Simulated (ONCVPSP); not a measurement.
**Al (Z = 13) ONCV: all-electron and pseudo phase curves**

```
Element                 : Al (Z = 13)
Generator               : ONCVPSP 4.0.1
Type                    : optimised norm-conserving Vanderbilt (ONCV)
Functional              : LDA (Perdew-Wang 92)
Relativity              : scalar-relativistic
Frozen core             : [Ne]
Valence charge          : 3
Reference configuration : 3s2 3p1
Partial waves           : 3s: rc 1.85 bohr, ncon 4, nbas 7, qcut 3.5 1/bohr, local; 3p: rc 2.95 bohr, ncon 3, nbas 7, qcut 2.6 1/bohr, 1 projector; d scattering state at 0.24 Ha: rc 3.00 bohr, ncon 4, nbas 9, qcut 3.3 1/bohr, 2 projectors, debl 2.5 Ha
Local potential         : the s channel
Core correction         : polynomial model core, fcfact 0.55
```

The phase is arctan(r·R′/R) of the radial function R(r), unwrapped; energies in Ha, scanned from -2 to 5 Ha. A pole is an energy at which the radial function vanishes at the test radius. The pseudo phase is shifted by a multiple of π to meet the all-electron one at the reference energy, and phase errors are pseudo minus all-electron; the curves can meet again beyond the range given. Levels narrower than the energy grid can be missing from the lists of poles.

```json
{"channel": "s", "radius (bohr)": "1.88", "reference energy (Ha)": "-0.29", "poles, all-electron": "1.92", "poles, pseudo": "1.68", "unbroken range about the reference energy with phases within 0.05 rad": "below 2.1", "phase error 1 Ha above the reference energy (rad)": "-0.011"}
{"channel": "p", "radius (bohr)": "3.00", "reference energy (Ha)": "-0.10", "poles, all-electron": "0.41, 2.86", "poles, pseudo": "0.39, 2.03", "unbroken range about the reference energy with phases within 0.05 rad": "below 0.7", "phase error 1 Ha above the reference energy (rad)": "-0.151"}
{"channel": "d", "radius (bohr)": "3.05", "reference energy (Ha)": "0.24", "poles, all-electron": "0.79, 2.80", "poles, pseudo": "0.81, 2.80", "unbroken range about the reference energy with phases within 0.05 rad": "below 1.2", "phase error 1 Ha above the reference energy (rad)": "+0.054"}
```

Phases in the p channel:

```
E (Ha)  all-electron  pseudo
 -1.98         1.355   1.355
 -1.80         1.341   1.340
 -1.62         1.322   1.322
 -1.44         1.300   1.299
 -1.26         1.270   1.269
 -1.08         1.229   1.228
 -0.90         1.169   1.167
 -0.72         1.069   1.067
 -0.54         0.875   0.872
 -0.36         0.388   0.384
 -0.18        -0.594  -0.595
  0.00        -1.180  -1.181
  0.18        -1.415  -1.419
  0.36        -1.543  -1.552
  0.54        -1.638  -1.658
  0.72        -1.731  -1.780
  0.90        -1.854  -2.008
  1.08        -2.082  -2.827
  1.26        -2.706  -4.108
  1.44        -3.802  -4.444
  1.62        -4.266  -4.572
  1.80        -4.441  -4.645
  1.98        -4.532  -4.699
  2.16        -4.589  -4.747
  2.34        -4.630  -4.798
  2.52        -4.663  -4.860
  2.70        -4.690  -4.956
  2.88        -4.715  -5.149
  3.06        -4.739  -5.745
  3.24        -4.765  -6.965
  3.42        -4.793  -7.427
  3.60        -4.828  -7.586
  3.78        -4.875  -7.665
  3.96        -4.950  -7.714
  4.14        -5.093  -7.747
  4.32        -5.484  -7.772
  4.50        -6.643  -7.792
  4.68        -7.343  -7.809
  4.86        -7.556  -7.824
```

Time and hardware: the ONCVPSP run behind this needed 2.5 s of wall time on one thread (processor not recorded).
